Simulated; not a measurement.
Program: an electronic-structure code. Geometries: PBE0-D4/def2-TZVP. ΔE: electronic, gas phase. CCSD(T)/CBS is the MP2 limit (def2-TZVPP, def2-QZVPP) plus CCSD(T) − MP2 in def2-TZVPP, frozen cores. This one scheme is used for every species. Functionals use def2-TZVPP. One conformer a species, not always the lowest.

`O[SiH2]/C=C/[SiH3]` → `C=C[SiH3]` + `O[SiH]`  (silylene formation by 1,1-elimination)

CCSD(T)/CBS gives +188.3 kJ/mol.

(1) Another level gave +189.2 kJ/mol. Which?
A. SCS-MP2/def2-TZVPP
B. revPBE/def2-TZVPP
C. r2SCANh/def2-TZVPP
D. ωB97M-V/def2-TZVPP

(2) What do rigid-rotor, harmonic-oscillator terms from PBE0-D4/def2-TZVP frequencies (298.15 K, 1 bar) make of the CCSD(T)/CBS value? (An estimate is asked.)

Largest T1 diagnostic among the species: 0.016.

Results:

(1) A. SCS-MP2/def2-TZVPP 189.2, r2SCANh 202.8, ωB97M-V 180.7, revPBE 158.9 kJ/mol.

(2) The program gave: ΔZPE = -2.4 kJ/mol, ΔH = +187.3 kJ/mol, ΔS = 155 J/(mol·K), ΔG = +141.0 kJ/mol.

In def2-TZVPP, CCSD(T) changes the Hartree–Fock value by +4.3 kJ/mol (the triples alone add +2.1 kJ/mol) and MP2 changes it by +21.5 kJ/mol. At CCSD(T), def2-SVP lies −18.8 kJ/mol from the extrapolated value and def2-TZVPP −5.7 kJ/mol.

CCSD(T)/CBS has its own doubt, a few kJ/mol and more with outer-core shells, so smaller differences from it don't rank the levels.

Wall times of runs on species here (4 to 13 atoms): CCSD(T)/def2-SVP single point (3 runs), 0.2 to 7.5 s each; wB97M-V/def2-TZVPP single point (3 runs), 1.2 to 14 s each; PBE0-D4/def2-TZVP relaxation (3 runs), 2.1 to 27 s each; PBE0-D4/def2-TZVP vibrational analysis (3 runs), 6 s to 2.9 min each. They ran on 2 to 4 threads of Arm Neoverse V2 (where recorded). Some hosts were shared with other jobs. The program was a development build.
